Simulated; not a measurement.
C6H14Cl4In2O2⁺, that is (Cl2In-mu-OiPr)2 with one electron fewer. Total charge 1; doublet. Geometry PBE-D4/def2-SVP, that of the neutral singlet; atoms count from 1.

Cartesian coordinates in Å:
```
In -0.4840 -1.7529 0.3776
Cl 1.2950 -3.0011 1.2963
Cl -2.5471 -2.7904 -0.0966
O 0.1487 -0.4220 -1.1850
C 0.0838 -0.6945 -2.6053
C 1.0871 0.2093 -3.3124
C 0.3495 -2.1790 -2.8272
In -0.1987 1.5115 -0.3108
Cl -2.0454 2.5236 -1.3696
Cl 1.7576 2.7405 0.1737
O -0.7579 0.1791 1.2827
C -0.6645 0.5235 2.6881
C 0.7613 0.3447 3.1995
C -1.1913 1.9434 2.8623
H -0.9441 -0.4516 -2.9620
H 1.0529 0.0524 -4.4089
H 0.8587 1.2808 -3.1291
H 2.1166 0.0062 -2.9546
H 0.3302 -2.4255 -3.9074
H -0.4358 -2.7975 -2.3419
H 1.3420 -2.4650 -2.4218
H -1.3459 -0.1796 3.2198
H 0.8174 0.5690 4.2840
H 1.1144 -0.6947 3.0461
H 1.4523 1.0310 2.6675
H -2.2102 2.0447 2.4396
H -1.2285 2.2228 3.9341
H -0.5142 2.6714 2.3612
```

In the def2 sets In takes a core potential; there is no spin–orbit coupling. Single mean-field runs in def2-TZVP are fitted with def2-universal-jkfit.

Estimate the Mulliken populations from the PBE0/def2-TZVP orbitals of the program.


```
atom  charge (e)  spin (α − β)
 In1        1.07         -0.03
 Cl2       -0.24          0.12
 Cl3       -0.23          0.14
  O4       -0.55          0.15
  C5        0.08          0.01
  C6       -0.37          0.04
  C7       -0.41          0.01
 In8        1.06         -0.03
 Cl9       -0.25          0.11
Cl10       -0.22          0.16
 O11       -0.55          0.15
 C12        0.06          0.02
 C13       -0.36          0.02
 C14       -0.39          0.04
 H15        0.15          0.02
 H16        0.17          0.00
 H17        0.16          0.00
 H18        0.16          0.00
 H19        0.18          0.00
 H20        0.17          0.00
 H21        0.17          0.01
 H22        0.16          0.05
 H23        0.17          0.00
 H24        0.16          0.01
 H25        0.15          0.01
 H26        0.18          0.00
 H27        0.18          0.00
 H28        0.16          0.00
```
Mulliken values depend strongly on the basis.

Where does the spin sit?

Summed by element: In -0.06, Cl 0.53, O 0.30, C 0.14, H 0.10, of 1 unpaired in all. Largest on single atoms: Cl10 0.16, O11 0.15, O4 0.15.

And the Mayer bond orders between heavy atoms (over 0.3)?

In1–Cl2 0.97 (2.36 Å); In1–Cl3 0.96 (2.36 Å); In1–O4 0.43 (2.15 Å); In1–O11 0.45 (2.15 Å); O4–C5 0.87 (1.45 Å); O4–In8 0.44 (2.15 Å); C5–C6 0.96 (1.52 Å); C5–C7 0.99 (1.52 Å); In8–Cl9 0.98 (2.36 Å); In8–Cl10 0.94 (2.36 Å); In8–O11 0.41 (2.15 Å); O11–C12 0.87 (1.45 Å); C12–C13 1.03 (1.53 Å); C12–C14 0.97 (1.52 Å).
